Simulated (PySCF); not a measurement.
## Two-component Hartree-Fock for Fm⁸⁰⁺ (fermium, charge +80)

Start: [Ar] 3d2; 3d3/2 filled at m_j = +1/2, +3/2. Calculated with PySCF 2.14 in an even-tempered Gaussian basis (14 s from 33 bohr⁻², ratio 2.8; 13 p from 43 bohr⁻², ratio 2.8; 8 d from 43 bohr⁻², ratio 2.8; 3 f from 130 bohr⁻², ratio 3): generalised Hartree-Fock with the X2C-1e Hamiltonian and a Gaussian nucleus; one run each with spin-orbit coupling (SO) switched off, then screened by Boettger's factors.

```csv
spinor shell,electrons,"ε, spin-free (eV)","ε, screened SO (eV)",weight of nominal j (screened SO),"rms radius, screened SO (bohr)"
1s1/2,2,-150004.4,-149864.5,1.000,0.0134
2s1/2,2,-34699.8,-34651.9,1.000,0.0539
2p1/2,2,-29339.6,-33784.9,1.000,0.0447
3s1/2,2,-13415.4,-13400.4,1.000,0.134
3p1/2,2,-11878.9,-13059.9,1.000,0.126
3p3/2,4,-11878.9,-11469.0,1.000,0.145
3d3/2,2,-10914.1,-11091.7,1.000,0.122
```

**Question.** Where does 2p3/2 lie, and what is the 2p spin-orbit splitting (screened SO)?

**Answer.** At -27856.2 eV, 5928.7 eV above 2p1/2.

```csv
quantity,spin-free,screened SO
E (hartree),-26735.98123,-26896.32058
M_J,2,2
⟨J²⟩,8.000,6.001
⟨L²⟩,12.000,10.167
⟨S²⟩,2.000,1.696
```

Each row is a mean over spinors that exchange with the open shell spreads, by up to 52.672 eV (3p1/2).

Breit and QED terms are absent; they matter most for the inner s and p1/2 levels.

Densities and radii are taken from the X2C orbitals without a picture-change correction, which distorts them close to the nucleus.

Without spin-orbit coupling the j labels of p, d and f shells carry no meaning; the spin-free column gives the mean over the occupied spinors of each nl shell, and its ⟨J²⟩ belongs to a mixture of degenerate components.

Of two timed runs behind this, the shorter took 7.4 s of wall time and the longer 16 s, on one thread of Arm Neoverse N1. The hosts were shared, so the times are rough. Work shared with other runs, such as the integrals, isn't counted.
